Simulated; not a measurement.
Results of a calculation; reference values are marked as such.
Polarisability of neutral polonium, [Hg] 6p4, at imaginary frequency. Level of theory: scalar-relativistic Kohn-Sham, exchange-only LDA, spin-unpolarised, spherical densities, finite nucleus; Fermi nuclear charge, rms radius 5.5628 fm (a radial shooting solver on a logarithmic mesh with Libxc functionals). Response by self-consistent Sternheimer equations with the Hartree and adiabatic exchange-only LDA kernel, the relativistic mass of each level held fixed and spin-orbit coupling left out.

w (hartree),alpha1(iw) (bohr^3)
0.00266,54.24
0.0143,54.07
0.0360,53.15
0.0697,50.48
0.118,45.11
0.186,37.22
0.280,28.23
0.413,19.81
0.605,13.00
0.892,8.078
1.35,4.791
2.12,2.658
3.59,1.279
6.94,0.4683
17.5,0.1087

Static values: alpha1 = 54.24 bohr^3 (8.038 angstrom^3; uncoupled 86.78). Recommended static value: 44 bohr^3 (Schwerdtfeger and Nagle, 2023 table).

Beside tabulated values, note that spin-unpolarised runs miss the spin-polarisation part of the exchange energy of open shells.

The run behind this took 0.91 s of wall time on one thread (processor not recorded).
